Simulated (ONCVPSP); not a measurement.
## Pu (Z = 94): ONCV pseudisation with PBE, scalar-relativistic reference atom.

Pu, optimised norm-conserving Vanderbilt (ONCV), made with ONCVPSP 4.0.1 (PBE, scalar-relativistic). Core [Xe] 4f14 5d10, reference 5f6 6s2 6p6 6d0.5 7s1.5. Waves: 6s+7s: rc 2.65 bohr, ncon 4, nbas 8, qcut 5.3 1/bohr, 2 projectors; 6p: rc 2.40 bohr, ncon 4, nbas 8, qcut 7 1/bohr, 2 projectors, debl 1.8 Ha; 6d: rc 3.30 bohr, ncon 4, nbas 8, qcut 2.6 1/bohr, 1 projector; 5f: rc 1.20 bohr, ncon 3, nbas 7, qcut 8.2 1/bohr, 2 projectors, debl 3.3 Ha. Local part: polynomial inside 1.00 bohr (lpopt 5, dvloc0 0 Ha). Core correction: none.

All-electron outer shells of the reference configuration (PBE, scalar-relativistic, ld1.x):

| shell | level (eV) | outermost node (bohr) | outermost maximum (bohr) |
| --- | --- | --- | --- |
| 5d | -105.73 | 0.41 | 0.76 |
| 6s | -48.73 | 0.75 | 1.29 |
| 6p | -22.12 | 0.85 | 1.56 |
| 7s | -3.76 | 1.69 | 3.51 |
| 5f | -1.72 | 0.42 | 0.99 |
| 6d | -1.19 | 1.03 | 2.51 |

(1) What does a ghost test show?

Answers

(1) Ghosts flagged at negative energy: s at -330.4 eV, p at -157.6 eV, d at -64.9 eV, f at -48466.6 eV; no localised positive-energy state flagged. A true bound ghost makes a file unfit for plane-wave use.

Its largest configuration-test error is -3.7 meV (5f6 6s2 6p6 6d1 7s1). 1 of 4 tests not solved or not reliable.

Run time: the ONCVPSP run behind this took 5.7 s of wall time on one thread (processor not recorded).
